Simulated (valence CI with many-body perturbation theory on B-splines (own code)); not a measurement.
## Basis-set convergence for Mt103+

Calculated by relativistic CI+MBPT: four valence electrons over a frozen Dirac-Fock core [He], radial functions for each j: 9 s, 9 p, 8 d, 6 f, 3 g, 1 h, with the one-electron correlation potential Σ1 (screened to all orders), the two-electron term Σ2, the three-electron term Σ3, Breit, model QED; selected single and double excitations, second order for the rest, scaled by the run's own slope (own B-spline code, finite nucleus).

No measured spectrum was set against this ion. As an estimate, large intervals hold to a few tenths of a per cent, small ones and those within an open d or f shell to about a per cent.

The reference run has the lowest level (2s^2 2p1/2^2) J=0 and an ionisation energy of 48549.6 eV. Its largest variational space holds 19999 state functions.

Levels are named by their leading jj configuration (3d3/2^4 stands for four electrons in 3d with j = 3/2), which in mixed levels can hold well under half, so a name can repeat and another be missing. Letters in brackets count levels of one name in rising energy.

Changed runs:
A. basis 6 s, 6 p, 5 d, 3 f, 1 g
B. basis 5 s, 5 p, 4 d, 2 f

Excitation energies of the reference run in eV, and shifts in cm⁻¹:

```
                     Level  Reference      A      B
    (2s^2 2p1/2 2p3/2) J=1       9634  +1479  +1488
    (2s^2 2p1/2 2p3/2) J=2       9645  +1826  +2151
    (2s 2p1/2^2 2p3/2) J=2      10186  +1246   +546
    (2s 2p1/2^2 2p3/2) J=1      10345  +1211   +716
        (2s^2 2p3/2^2) J=2      19392  +2423  +2387
        (2s^2 2p3/2^2) J=0      19507  +2156  +2200
(2s 2p1/2 2p3/2^2) J=2 [a]      19800  +1963  +1074
    (2s 2p1/2 2p3/2^2) J=3      19838  +3001  +2616
    (2s 2p1/2 2p3/2^2) J=0      19988  +1531   +811
(2s 2p1/2 2p3/2^2) J=2 [b]      20021  +2659  +2465
(2s 2p1/2 2p3/2^2) J=1 [a]      20024  +2562  +2080
(2s 2p1/2 2p3/2^2) J=1 [b]      20029  +2486  +1968
    Ionisation energy (eV)    48549.6  +0.24  +0.19
```

Time and hardware: 3 timed runs behind this took 4.9 to 17 s of wall time each, on one thread of Arm Neoverse V1. The hosts were shared, so the times are rough.
